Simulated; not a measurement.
Ideal-gas functions of AlFGeH₅N, SMILES `[NH2][AlH][GeH2][F]` at 600 K and 1 bar, from a frequency run at PBE0-D4/def2-TZVP.

Molar mass 137.64 g/mol, point group Cs (symmetry number 1), electronic degeneracy 1, moments of inertia 81.314, 261.008, 336.102 u Å². Harmonic wavenumbers (cm⁻¹, unscaled): 53, 69, 183, 294, 317, 423, 460, 538, 542, 656, 661, 728, 766, 835, 875, 1565, 1935, 2111, 2116, 3598, 3693.

Use S(trans) = R[1.5 ln M + 2.5 ln T − 1.1517]; rotational temperatures θ = 24.2544 K / I; S(rot) = R[ln(√π/σ · √(T³/θAθBθC)) + 1.5]; for each mode x = 1.438777 ν̃/T, S = R[x/(eˣ − 1) − ln(1 − e⁻ˣ)] and H = RT x/(eˣ − 1); 1 cm⁻¹ = 0.0119627 kJ/mol; R = 8.31446 J/(mol·K).

By hand: the entropy, in J/(mol·K).

Translation 184.8. Rotation: θ = 0.2983, 0.0929, 0.0722 K, giving 122.8. Vibration, mode by mode: 25.47, 23.28, 15.23, 11.39, 10.79, 8.54, 7.91, 6.75, 6.70, 5.36, 5.30, 4.66, 4.34, 3.80, 3.53, 0.95, 0.46, 0.32, 0.32, 0.01, 0.01, in all 145.1. Electronic 0.0. Sum 452.7 J/(mol·K).

By hand: H − E and G − E in kJ/mol, counted from the electronic energy.

Zero-point energy ½ × 22418 × 0.0119627 = 134.1; thermal vibration 42.2; translation, rotation and pV give 4 RT = 20.0. H − E = 196.3 kJ/mol, and G − E = 196.3 − 600 × 452.7/1000 = -75.3 kJ/mol.

Vibration gives 32 % of the entropy, 48.8 J/(mol·K) of it from the modes under 150 cm⁻¹: soft modes count most, and the harmonic formula is weakest for them. The sum counts one conformer and one mirror image; others add a mixing term.

Wall times of runs on this molecule (9 atoms): PBE0-D4/def2-TZVP relaxation, 28 s; PBE0-D4/def2-TZVP vibrational analysis, 69 s. They ran on 4 threads (processor not recorded). The program was a development build.
